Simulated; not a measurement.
The numbers below are computed, except where a source is named.
All-electron atom: neutral chlorine in [Ne] 3s2 3p5. Level of theory: Dirac Kohn-Sham, SOGGA, spin-unpolarised, spherical densities, finite nucleus; open shells fill j = l - 1/2 first; Fermi nuclear charge, rms radius 3.3654 fm (a radial shooting solver on a logarithmic mesh with Libxc functionals).

Unscreened Slater integrals over Kohn-Sham orbitals (eV). Large and small components are both included.

\begin{tabular}{lr}
integral & value \\ \hline
F0(3p3/2,3p3/2) & 13.409 \\
F2(3p3/2,3p3/2) & 6.6091 \\
F0(3p3/2,3p1/2) & 13.446 \\
G2(3p3/2,3p1/2) & 6.6267 \\
F0(3p3/2,3s1/2) & 14.547 \\
G1(3p3/2,3s1/2) & 9.4419 \\
F0(3p3/2,2p3/2) & 18.578 \\
F2(3p3/2,2p3/2) & 2.9418 \\
G0(3p3/2,2p3/2) & 1.1451 \\
G2(3p3/2,2p3/2) & 1.1428 \\
F0(3p1/2,3p1/2) & 13.483 \\
F0(3p1/2,3s1/2) & 14.593 \\
G1(3p1/2,3s1/2) & 9.4878 \\
F0(3p1/2,2p3/2) & 18.671 \\
G2(3p1/2,2p3/2) & 1.1474 \\
F0(3s1/2,3s1/2) & 15.988 \\
F0(3s1/2,2p3/2) & 21.403 \\
G1(3s1/2,2p3/2) & 1.5341 \\
F0(2p3/2,2p3/2) & 61.179 \\
F2(2p3/2,2p3/2) & 28.386 \\
\end{tabular}

Cost: the calculation behind this took 0.06 s of wall time on one thread (processor not recorded).
